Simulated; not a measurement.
CH8Al2Si (`C[SiH2][AlH][AlH2]`). Total charge 0; spin multiplicity 1.

Cartesian coordinates in Å:
```
C 0.269 0.533 1.922
Si 0.535 -1.086 0.993
Al -0.021 -0.979 -1.408
Al -0.906 1.162 -2.560
H 0.886 1.330 1.499
H 0.530 0.427 2.977
H -0.776 0.848 1.863
H -0.284 -2.156 1.642
H 1.961 -1.507 1.153
H 0.193 -2.322 -2.250
H -2.465 1.494 -2.645
H 0.077 2.254 -3.186
```

**Question.** What are the harmonic wavenumbers in cm⁻¹ at PBE0-D4/def2-TZVP (finite differences of forces, unscaled)? (An estimate is asked.)

**Answer.** Computed: 33, 50, 105, 163, 164, 271, 301, 314, 397, 439, 476, 580, 591, 665, 701, 778, 870, 889, 921, 1273, 1453, 1455, 1865, 1878, 1884, 2166, 2171, 3049, 3132, 3135.

**Question.** Is this a minimum?

**Answer.** Yes, all 30 modes are real.

**Question.** Give the ideal-gas thermochemistry at 298.15 K and 1 bar (rigid rotor, harmonic oscillator; point group Cs, symmetry number 1).

**Answer.** Zero-point energy 192.4 kJ/mol; H(298) − E = 219.7 kJ/mol; entropy 401.8 J/(mol·K), of which translation 166.6, rotation 118.0, vibration 117.2; G(298) − E = 100.0 kJ/mol. Modes under 100 cm⁻¹ are hindered rotations or soft bends, so the harmonic entropy is rough.

Wall times of runs on this molecule (12 atoms): PBE0-D4/def2-TZVP relaxation, 32 s; PBE0-D4/def2-TZVP vibrational analysis, 88 s. They ran on 4 threads of Intel Xeon Platinum 8581C. The hosts were shared, so the times are rough. The program was a development build.
